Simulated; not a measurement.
P, 15 electrons, occupied as [Ne] 3s2 3p2.75 4s0.25 (fractional occupations, a model configuration).

Method: Dirac Kohn-Sham, PBEsol, spin-unpolarised, spherical densities, point nucleus; open shells fill j = l - 1/2 first; computed with a radial shooting solver on a logarithmic mesh with Libxc functionals.

Energy parts (hartree):
total: -341.26713
kinetic: 342.45128
electron-nucleus: -814.09132
Hartree: 152.71127
exchange-correlation: -22.33836

Orbitals (lengths in bohr, moments of r in powers of bohr; r(90%) holds 90 % of the orbital's charge):
\begin{tabular}{lrrrr}
orbital & occ. & eigenvalue (hartree) & r(90%) & <1/r> \\ \hline
1s1/2 & 2 & -76.49587 & 0.185 & 14.63 \\
2s1/2 & 2 & -6.43057 & 0.818 & 2.821 \\
2p1/2 & 2 & -4.64363 & 0.810 & 2.720 \\
2p3/2 & 4 & -4.60999 & 0.813 & 2.704 \\
3s1/2 & 2 & -0.55563 & 2.86 & 0.7282 \\
3p1/2 & 2 & -0.24206 & 3.64 & 0.5882 \\
3p3/2 & 0.75 & -0.23999 & 3.66 & 0.5856 \\
4s1/2 & 0.25 & -0.03311 & 12.1 & 0.1640 \\
\end{tabular}

The highest occupied level is 4s1/2 at -0.901 eV. Summed over all electrons, <r^2> = 46.34 bohr^2, which gives a Langevin (diamagnetic) susceptibility term of -36.7 x 10^-6 cm^3/mol.

Cost: the run behind this needed 0.08 s on one thread (processor not recorded).
